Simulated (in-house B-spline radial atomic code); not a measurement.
Whole-atom quantities along the 74-electron series, configuration [Xe] 4f14 5d6. Breit and QED terms are first order and not part of the total energy; the density at the nucleus is averaged over the nuclear charge. Computed with a B-spline radial code for spherical atoms: Dirac-Hartree-Fock, average of the configuration, finite nuclei.

For ions that NIST doesn't list, the configuration is carried over from the isoelectronic series.

```csv
ion,Z,E/Z² (Eh),Σ<r²> (bohr²),n(0)/Z³ (bohr⁻³),Lamb diamagnetic shielding (ppm),repulsion over attraction,Breit energy (eV),vacuum polarisation (eV),Dirac less non-relativistic energy (Eh)
Ds36+,110,-3.6725,6.9054,18.255,19178.3,0.10118,1946.18,-690.58,-5810.18
Rg37+,111,-3.6951,6.6874,19.416,19557.9,0.099781,2017.26,-738.4,-6093.01
Cn38+,112,-3.718,6.4793,20.607,19948,0.098388,2090.73,-789.47,-6388.3
Fl40+,114,-3.765,6.0902,23.28,20765.3,0.095591,2245.58,-903.69,-7020.58
Mc41+,115,-3.789,5.9081,24.834,21195,0.094183,2327.28,-967.93,-7359.55
Lv42+,116,-3.8135,5.7337,26.428,21637.9,0.092776,2411.86,-1036.64,-7713.57
Ts43+,117,-3.8385,5.5665,28.203,22097.3,0.091361,2499.67,-1111.19,-8084.83
Og44+,118,-3.8639,5.4061,30.12,22573.3,0.089942,2590.79,-1191.72,-8473.69
```

Question: With what power of Z does the column «vacuum polarisation (eV)» change over this range?

Answer: A fit of the logarithm of its size against log Z from Z = 110 to 118 has slope 7.76.

Run times: 16 timed runs behind this needed 0.07 to 2 s of wall time each (median 0.46 s), on one thread (processor not recorded).
